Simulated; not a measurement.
Isolated molecules relaxed with PBE0-D4/def2-TZVP; ΔE leaves out vibrations. CBS: MP2 limit from def2 TZ/QZ plus the TZ coupled-cluster correction, frozen cores. Functionals use def2-TZVPP. One conformer a species, not always the lowest.

Consider the formal exchange of groups at the Si–N bond: `N[SiH](N)N` + `FC(F)=CCl` → `N[SiH](N)Cl` + `NC=C(F)F`.

| species | PBE0-D4 energy (Eh) |
| --- | --- |
| `N[SiH](N)N` | -457.83978 |
| `FC(F)=CCl` | -736.36716 |
| `N[SiH](N)Cl` | -862.01001 |
| `NC=C(F)F` | -332.22238 |

(1) Work out ΔE.

Largest T1 diagnostic among the species: 0.012.

Answers

(1) ΔE = (-862.01001) + (-332.22238) − (-457.83978) − (-736.36716) = -0.02545 Eh = -66.8 kJ/mol. CCSD(T)/CBS gives -60.7 kJ/mol.

In def2-TZVPP, CCSD(T) changes the Hartree–Fock value by +9.3 kJ/mol (the triples alone add +1.3 kJ/mol) and MP2 changes it by +9.7 kJ/mol. Leaving LDA and LC-ωPBE aside and taking each functional with its dispersion term where it has one, the values, not all of them listed here, spread over 5.1 kJ/mol, from HSE06-D4 to B2PLYP. At CCSD(T), def2-SVP lies −16.1 kJ/mol from the extrapolated value and def2-TZVPP +2.4 kJ/mol.

Wall times of runs on species here (6 to 11 atoms): LC-wPBE/def2-TZVPP single point (3 runs), 1.4 to 6.5 s each; PBE0-D4/def2-TZVP vibrational analysis (4 runs), 53 s to 4 min each. They ran on 2 to 4 threads of various Arm Neoverse and Intel Xeon processors (where recorded). Some hosts were shared, and the program was a development build.
